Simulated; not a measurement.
Reactions of C3H7BO, SMILES `BC=CCO`.

Isolated molecules relaxed with PBE0-D4/def2-TZVP; ΔE leaves out vibrations. CCSD(T)/CBS adds triple-zeta CCSD(T) − MP2 to the extrapolated MP2 energy (def2 sets, frozen cores). This one scheme is used for every species, atoms too. Double bonds are as drawn, so ΔE can hold a change between cis and trans. DFT in def2-TZVPP. Open shells (•) are unrestricted, without spin–orbit coupling. Spin–orbit coupling would lower the free atoms: a little for B, C, O. For Ge outer-core shells are correlated without core-valence functions, so the limit isn't a true one: a few kJ/mol of doubt a bond, and 10 to 20 or more in all where bonds break to atoms. Scalar relativity is left out up to krypton. One conformer a species, not always the lowest.

```json
{"reaction": "`B/C=C/CO` → B• + 3 C• + 7 H• + O•", "B2PLYP (kJ/mol)": "4710", "PBE0-D4 (kJ/mol)": "4776", "CCSD/CBS(def2) (kJ/mol)": "4667", "CCSD(T)/CBS(def2) (kJ/mol)": "4734"}
{"reaction": "`B/C=C/CO` + `N[SiH2]N` → `N[SiH2]NCO` + `BC=C`", "B2PLYP (kJ/mol)": "22", "PBE0-D4 (kJ/mol)": "23", "CCSD/CBS(def2) (kJ/mol)": "23", "CCSD(T)/CBS(def2) (kJ/mol)": "23"}
{"reaction": "`B/C=C/CO` + H₂O → `B/C=C/O` + CH₃OH", "B2PLYP (kJ/mol)": "1", "PBE0-D4 (kJ/mol)": "0", "CCSD/CBS(def2) (kJ/mol)": "16", "CCSD(T)/CBS(def2) (kJ/mol)": "16"}
{"reaction": "`B/C=C/CO` → `CC1CB1O`", "B2PLYP (kJ/mol)": "-145", "PBE0-D4 (kJ/mol)": "-164", "CCSD/CBS(def2) (kJ/mol)": "-148", "CCSD(T)/CBS(def2) (kJ/mol)": "-147"}
{"reaction": "`B/C=C/CO` + `O=[C](O)[GeH3]` → `BO[C](=O)[GeH3]` + `C=CCO`", "B2PLYP (kJ/mol)": "-80", "PBE0-D4 (kJ/mol)": "-71", "CCSD/CBS(def2) (kJ/mol)": "-82", "CCSD(T)/CBS(def2) (kJ/mol)": "-82"}
{"reaction": "`B/C=C/CO` → `CB(C)C=O`", "B2PLYP (kJ/mol)": "-100", "PBE0-D4 (kJ/mol)": "-103", "CCSD/CBS(def2) (kJ/mol)": "-94", "CCSD(T)/CBS(def2) (kJ/mol)": "-94"}
{"reaction": "`B/C=C/CO` → `BCC1CO1`", "B2PLYP (kJ/mol)": "64", "PBE0-D4 (kJ/mol)": "48", "CCSD/CBS(def2) (kJ/mol)": "62", "CCSD(T)/CBS(def2) (kJ/mol)": "62"}
{"reaction": "`B/C=C/CO` + `[OH][AlH][CH2]S` → `B[O][AlH][CH2]S` + `C=CCO`", "B2PLYP (kJ/mol)": "-115", "PBE0-D4 (kJ/mol)": "-108", "CCSD/CBS(def2) (kJ/mol)": "-114", "CCSD(T)/CBS(def2) (kJ/mol)": "-112"}
{"reaction": "`B/C=C/CO` → `[CH2]` (triplet) + `B/C=C/O`", "B2PLYP (kJ/mol)": "375", "PBE0-D4 (kJ/mol)": "377", "CCSD/CBS(def2) (kJ/mol)": "381", "CCSD(T)/CBS(def2) (kJ/mol)": "390"}
{"reaction": "`B/C=C/CO` + H–F → `B/C=C/CF` + H₂O", "B2PLYP (kJ/mol)": "-7", "PBE0-D4 (kJ/mol)": "-5", "CCSD/CBS(def2) (kJ/mol)": "-4", "CCSD(T)/CBS(def2) (kJ/mol)": "-3"}
```

Largest T1 diagnostic: 0.015, for `BO[C](=O)[GeH3]`.

Wall times of runs on species here (2 to 13 atoms): PBE0-D4/def2-TZVPP single point (18 runs), 0.15 to 8 s each on 2 to 4 threads; PBE0-D4/def2-TZVP relaxation (18 runs), 0.76 s to 3.5 min each on 2 to 4 threads; PBE0-D4/def2-TZVP vibrational analysis (13 runs), 0.8 s to 4.7 min each on 2 to 4 threads; CCSD(T)/def2-TZVPP single point (18 runs), 0.25 s to 5.4 min each on 2 to 4 threads, plus one NVIDIA H100 GPU for 2 of the runs. They ran on various AMD EPYC, Arm Neoverse and Intel Xeon processors (where recorded). Some hosts and some GPUs were shared, so the times are rough. The program was a development build.
